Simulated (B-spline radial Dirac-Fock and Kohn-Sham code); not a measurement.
**Ionisation of each subshell: Cm²¹⁺**

System: the Cm²¹⁺ ion, configuration [Xe] 4f14 5d7; nuclear rms radius 5.8153 fm (A = 247).

The computed values come from an atomic code on a B-spline grid: ΔSCF Dirac-Fock with Breit, self-energy and vacuum polarisation, finite nucleus, configuration average. No correlation. Energies are counted from the vacuum level. Subshells whose hole state is unreliable or did not converge are left out.

All terms are in eV, carry their sign (relaxation lowers the binding energy) and add up to the binding energy; ⟨r⟩ is the mean radius of the orbital in the initial state.

```
subshell  −ε (Koopmans)  relaxation    Breit      QED  binding energy  ⟨r⟩ (bohr)
       K       129679.5      -98.12  -557.55  -298.48        128725.3       0.013
      L1        25202.7      -54.65   -70.90   -50.80         25026.3       0.053
      L2        24330.0      -60.78  -117.32    -5.06         24146.8       0.043
      L3        19585.5      -53.83   -60.53    -6.88         19464.3       0.053
      M1         6889.7      -27.13   -14.41   -11.95          6836.2       0.138
      M2         6492.4      -28.81   -24.15    -1.56          6437.9       0.129
      M3         5375.6      -25.10   -11.68    -1.89          5336.9       0.148
      M5         4537.4      -27.70    -7.02     0.26          4502.9       0.133
      N1         2187.3       -8.90    -3.53    -3.24          2171.6       0.298
      N2         2004.5       -9.11    -5.95    -0.35          1989.1       0.296
      N3         1701.8       -7.39    -2.53    -0.46          1691.4       0.331
      N5         1356.5       -7.35    -1.10     0.10          1348.2       0.337
      N6          974.9       -8.23    -0.25     0.22           966.6       0.321
      N7          960.1       -7.96     0.14     0.17           952.4       0.326
      O1          844.4       -1.48    -0.97    -0.89           841.1       0.602
      O2          765.4       -1.44    -1.55    -0.08           762.4       0.617
      O3          683.4       -1.08    -0.63    -0.11           681.6       0.680
    O4,5          556.4       -0.90    -0.30     0.05           555.2       0.741
```

For the deepest level, K (1s), the Breit terms make up -0.433 % of the binding energy, QED -0.232 % and orbital relaxation -0.076 %.

Spin-orbit splittings: 2p 4682.6 eV, 3p 1101.0 eV, 4p 297.6 eV, 4f 14.22 eV, 5p 80.80 eV.

Going to the tabulated ground configuration of the next ion removes an electron from O4,5 (5d), computed at 555.2 eV. NIST lists 550 ± 4 eV as the ionisation energy of this species (theoretical), -5.21 eV from the computed value. Where a p, d or f shell is open in either ion the computed value averages over both j values and all terms, while the table refers to the lowest levels; that difference holds spin-orbit splitting (largest in heavy or highly charged ions), term energies where several electrons share open shells, and correlation, and it can reach 10 % or more.
